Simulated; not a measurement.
Input (wB97X/def2-TZVPD):

Input:
```yaml
crystal:
  periodic: [false, false, false]
  atoms:
    - {symbol: In, position_ang: [-0.00000000, -0.00000000, -0.32512791]}
    - {symbol: F, position_ang: [0.00000000, 0.00000000, 1.77014083]}
basis:
  gaussian:
    orbitals: def2-TZVPD
hamiltonian:
  xc: {name: wB97X}
```

End of the output:

```
WARN dft: RAYON_NUM_THREADS=1 ignored (pool sized by the plan → 1); use --threads N
Functional definition: wB97X
integrals: 0.04 GiB planned
675 factors; their error is unknown
integrals: 0.07 GiB planned
184 factors; integrals over basis functions are off by at most 1.7e-4 eV
mean field: 0.32 GiB planned
mean field evaluation 1: about -7890.1577 eV, gradient 4.7e1 eV
mean field evaluation 2: about -7880.6599 eV, gradient 9.5e1 eV
mean field evaluation 4: about -7894.0039 eV, gradient 1.2e0 eV
mean field evaluation 8: about -7894.0324 eV, gradient 1.3e-1 eV
mean field evaluation 16: about -7894.0325 eV, gradient 1.9e-5 eV
mean field -7894.03245807 eV, -290.1003420666 hartree, gradient 1.9e-5 eV, S^2 0.000000; 0 other end points of the search recorded, 0 dependent functions left out
reference -7894.03242919 eV, -290.1003410055 hartree; 15, 15 occupied and 81, 81 virtual orbitals, 675 factors
Total energy: -7894.03242919 eV, -290.1003410055 hartree
```
